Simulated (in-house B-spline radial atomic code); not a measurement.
Orbital energies and mean radii along the 69-electron series, configuration 1s2 2s2 2p6 3s2 3p6 3d10 4s2 4p6 4d10 4f14 5s2 5p6 5d3/2(1). The effective charge is n√(-2ε), a non-relativistic measure. Computed with an all-electron radial atomic-structure program (B-spline basis): Dirac-Hartree-Fock, jj configuration that fills j = l - 1/2 first, finite nuclei.

```tsv
ion	Z	energy of 5s1/2 (Eh)	mean radius of 5s1/2 (bohr)	energy of 4f7/2 (Eh)	mean radius of 4f7/2 (bohr)	energy of 5d3/2 (Eh)	mean radius of 5d3/2 (bohr)	effective charge of 5s1/2
Pa22+	91	-28.594	0.65484	-31.824	0.35708	-20.092	0.77659	37.812
U23+	92	?	?	?	?	?	?	?
Np24+	93	-32.339	0.62576	-36.36	0.3423	-23.038	0.7375	40.211
Pu25+	94	?	?	?	?	?	?	?
Am26+	95	-36.312	0.59892	-41.149	0.3288	-26.16	0.70242	42.61
```

Question: Fill in the row of U23+.

Answer: energy of 5s1/2 (Eh): -30.438; mean radius of 5s1/2 (bohr): 0.64001; energy of 4f7/2 (Eh): -34.06; mean radius of 4f7/2 (bohr): 0.34951; energy of 5d3/2 (Eh): -21.543; mean radius of 5d3/2 (bohr): 0.7565; effective charge of 5s1/2: 39.011.

Question: Fill in the row of Pu25+.

Answer: energy of 5s1/2 (Eh): -34.296; mean radius of 5s1/2 (bohr): 0.61208; energy of 4f7/2 (Eh): -38.723; mean radius of 4f7/2 (bohr): 0.3354; energy of 5d3/2 (Eh): -24.577; mean radius of 5d3/2 (bohr): 0.7195; effective charge of 5s1/2: 41.41.

Question: How does the screening of 5s1/2 change?

Answer: Z less the effective charge goes from 53.19 at Z = 91 to 52.39 at Z = 95; as the effective charge is taken from the energy by the non-relativistic formula, relativistic binding enters this too.

Cost: 5 timed runs behind this took 0.78 to 1.1 s of wall time each (median 0.91 s), on one thread (processor not recorded).
